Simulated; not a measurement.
Compare A (`[CH2]1[SiH2][S][GeH2]1`) with its isomer B (`[SiH3][C](=S)[GeH3]`).

Gas-phase electronic energies from the program, PBE0-D4/def2-TZVP geometries. CCSD(T)/CBS adds triple-zeta CCSD(T) − MP2 to the extrapolated MP2 energy (def2 sets, frozen cores). DFT in def2-TZVPP. B3LYP here is the variant with VWN-RPA as its local correlation; programs differ in this. For Ge outer-core shells are correlated without core-valence functions, which leaves a few kJ/mol of doubt a bond. Scalar relativity is left out up to krypton.

A:

Z-matrix (Å, degrees):
```
Si
S 1 2.149
Ge 1 2.785 2 52.3
C 1 1.883 2 97.2 3 -0.3
H 1 1.487 2 112.0 3 118.8
H 1 1.487 2 112.0 3 -119.5
H 3 1.538 1 125.1 2 -89.1
H 3 1.538 1 124.6 2 89.5
H 4 1.090 1 114.4 2 116.9
H 4 1.090 1 114.3 2 -116.1
```

B:

```xyz
10

Si   -1.1223   -0.3964   -1.2250
C    -0.4905    0.0483    0.4990
S    -1.5820    0.1530    1.6897
Ge    1.4128    0.3744    0.9197
H    -2.1797    0.5717   -1.6058
H    -0.0201   -0.3513   -2.2233
H    -1.6810   -1.7708   -1.1749
H     1.5234    1.7692    1.5494
H     2.2749    0.2968   -0.3525
H     1.8645   -0.6950    1.9237
```

Which isomer does CCSD(T)/CBS put lower? Give the gap. (Best estimate.)

The program gave: A, by 265.4 kJ/mol.

Give E(B) − E(A) in kJ/mol with B3LYP, CCSD(T)/def2-TZVPP, PBE-D4, r2SCAN-D4, CCSD/def2-TZVPP, HF/def2-TZVPP, PBE0-D4. (Best estimate.)

The program gave: B3LYP 249.8, CCSD(T)/def2-TZVPP 258.8, PBE-D4 266.0, r2SCAN-D4 275.8, CCSD/def2-TZVPP 263.3, HF/def2-TZVPP 264.6, PBE0-D4 286.2. None reverses the order clearly.

Largest T1 diagnostic: 0.014.

From PBE to PBE0 (25 % exact exchange), in def2-TZVPP and without D4, E(B) − E(A) moves by +20.6 kJ/mol.

Wall-clock times of runs on species here (10 atoms): PBE-D4/def2-TZVPP single point (2 runs), 3 to 3.1 s each; PBE0-D4/def2-TZVPP single point (2 runs), 4 to 4.1 s each; r2SCAN-D4/def2-TZVPP single point (2 runs), 6.5 to 7 s each; PBE0-D4/def2-TZVP relaxation (2 runs), 23 to 24 s each; PBE0-D4/def2-TZVP vibrational analysis, 1.7 min; CCSD(T)/def2-TZVPP single point (2 runs), 2.7 to 2.8 min each. They ran on 4 threads of Arm Neoverse V1 (where recorded). Some hosts were shared, so the times are rough. The program was a development build.
